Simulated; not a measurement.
A set of 12 reactions (group exchange), with CCSD(T)/CBS values in kJ/mol:

```tsv
reaction	ΔE
`C[SiH](O)[SiH](O)O` + `C=COC` → `CO[SiH](O)O` + `C=C[SiH](C)O`	-187.4
`C=COBO` + `CCCCBr` → `OBCBr` + `C=COCCC`	148.0
`CS[SiH2]I` + SiH₄ → `[SiH3][SiH2]I` + CH₃SH	61.1
`CN[BH][GeH3]` + `CC` → `CCBNC` + GeH₄	1.2
`C[BH][SnH2][GaH2]` + `O[SiH2][SiH3]` → `CB[SiH](O)[SiH3]` + `[GaH2][SnH3]`	20.5
`C=[C](O)[GaH2]` + `FCF` → `C=C(O)C(F)F` + `[GaH3]`	18.3
`COC(F)[TeH]` + `CBN` → `CB(N)[TeH]` + `COCF`	-102.1
`[SiH3][SbH2]` + `CB(F)F` → `FB(F)[CH2][SbH2]` + SiH₄	44.3
`S[SiH2]CCl` + `[NH2][GeH2][OH]` → `[NH2][GeH]([OH])[CH2]Cl` + `[SiH3]S`	-2.1
`F[SiH]([SiH3])[CH2][AlH2]` + `[NH2][AlH2]` → `[NH2][AlH][SiH](F)[SiH3]` + `[CH3][AlH2]`	27.1
`[SiH3]C[SiH2][TeH]` + `B1C[SiH2][SiH2]1` → `[SiH3]C1B[SiH2][SiH2]1` + `C[SiH2][TeH]`	-13.5
`[SiH3]C1=CS1` + `NC1=CN1` → `[SiH3]C1=CN1` + `NC1=CS1`	9.0
```

Program: an electronic-structure code. Geometries: PBE0-D4/def2-TZVP. ΔE: electronic, gas phase. CCSD(T)/CBS is the MP2 limit (def2-TZVPP, def2-QZVPP) plus CCSD(T) − MP2 in def2-TZVPP, frozen cores. This one scheme is used for every species. DFT in def2-TZVPP. B3LYP here is the variant with VWN-RPA as its local correlation; programs differ in this. def2 core potentials past Kr. For Br, Ga, Ge, I, Sb, Sn, Te outer-core shells are correlated without core-valence functions, which leaves a few kJ/mol of doubt a bond. Scalar relativity is left out up to krypton. One conformer a species, not always the lowest.

Task: Give the mean, mean absolute and largest difference (level minus CCSD(T)/CBS, kJ/mol) for: PBE-D4, r2SCAN-D4, PBE0-D4, B3LYP-D4, ωB97X-V, B2PLYP, r2SCAN, PBE0, HF/def2-TZVPP, MP2/def2-TZVPP, CCSD/def2-TZVPP, HF/def2-QZVPP, MP2/CBS(def2), CCSD/CBS(def2). (An estimate is asked.)

Result: The calculation gave: 
```csv
level,mean,mean absolute,largest
PBE-D4,1.7,9.2,40.0
r2SCAN-D4,0.1,5.4,14.9
PBE0-D4,0.1,6.7,25.6
B3LYP-D4,0.0,4.8,13.6
ωB97X-V,-1.6,5.2,14.5
B2PLYP,-0.6,3.0,-7.7
r2SCAN,0.1,5.5,14.7
PBE0,-0.2,7.4,25.0
HF/def2-TZVPP,-5.7,6.8,-18.4
MP2/def2-TZVPP,-0.1,3.7,8.7
CCSD/def2-TZVPP,-2.6,2.6,-5.6
HF/def2-QZVPP,-5.7,7.0,-20.5
MP2/CBS(def2),1.6,4.4,11.1
CCSD/CBS(def2),-0.9,1.4,-4.4
```

The largest T1 diagnostic in the set is 0.015, for `NC1=CN1` (customary mark 0.02).

CCSD(T)/CBS is a level of theory with its own doubt, and the functionals carry their triple-zeta basis error, so these figures describe this set and don't rank the functionals.

Wall times of runs on species here (4 to 16 atoms): PBE-D4/def2-TZVPP single point (47 runs), 0.4 to 12 s each on 2 to 4 threads, plus one NVIDIA H100 GPU for 4 of the runs; r2SCAN-D4/def2-TZVPP single point (47 runs), 0.65 to 15 s each on 2 to 4 threads, plus one NVIDIA H100 GPU for 4 of the runs; PBE0-D4/def2-TZVP relaxation (47 runs), 2 s to 2.6 min each on 2 to 4 threads, plus one NVIDIA H100 GPU for 5 of the runs; PBE0-D4/def2-TZVP vibrational analysis (35 runs), 7 s to 5.1 min each on 2 to 4 threads, plus one NVIDIA H100 GPU for 2 of the runs. They ran on various AMD EPYC, Arm Neoverse and Intel Xeon processors (where recorded). Some hosts and some GPUs were shared, and the program was a development build.
